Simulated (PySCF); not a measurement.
Static polarisabilities and like-pair C6 coefficients by linear response at CAM-B3LYP/def2-SVPD (PySCF, frozen core in the response, non-relativistic, gas phase), PBE0-D3(BJ)/def2-SVP geometries, one conformer each; atomic units unless stated. Spin–orbit coupling is left out although an atom past zinc is present.

```tsv
label	species	α	C6
P	`[H]/N=C\c1nc(/C=N/C)n[nH]1`	100.8	3820
Q	`CC#CCC(F)(F)F`	62.8	1782
R	`[BH2-]1OC=C(C2CC2)C=[O+]1`	90.9	3323
S	`[B]([GeH3])(OC)OC`	80.9	2525
T	`C[S+](C)[B-](Br)(Br)Br`	123.7	5763
U	`C1OB(C#C)O[C@@H](C1)C`	87.9	3263
```

Question: Estimate the unlike-pair coefficients by the rule C6(AB) = 2·C6(AA)·C6(BB) / [C6(AA)·αB/αA + C6(BB)·αA/αB], and compare with the geometric mean, for PR, PS, PT, QR, QS, QT, RS and RT.

Answer: 
| pair | combination rule | geometric mean | ratio |
| --- | --- | --- | --- |
| PR | 3561 | 3563 | 0.999 |
| PS | 3105 | 3106 | 1.000 |
| PT | 4692 | 4692 | 1.000 |
| QR | 2429 | 2433 | 0.998 |
| QS | 2114 | 2121 | 0.997 |
| QT | 3191 | 3204 | 0.996 |
| RS | 2896 | 2897 | 1.000 |
| RT | 4374 | 4376 | 0.999 |

The rule is exact for one-pole polarisabilities and never exceeds the geometric mean; the two meet where both partners have the same effective excitation energy. These unlike-pair values are estimates, not computed integrals.

Timing: 6 timed runs behind this (TDDFT CAM-B3LYP/def2-SVPD; inputs of 13 to 18 atoms) needed 80 s to 8.7 min of wall time each (median 1.8 min), on one thread of Arm Neoverse V1 or Intel Xeon at 2.5 GHz (where recorded). Some hosts were shared, so the times are rough.
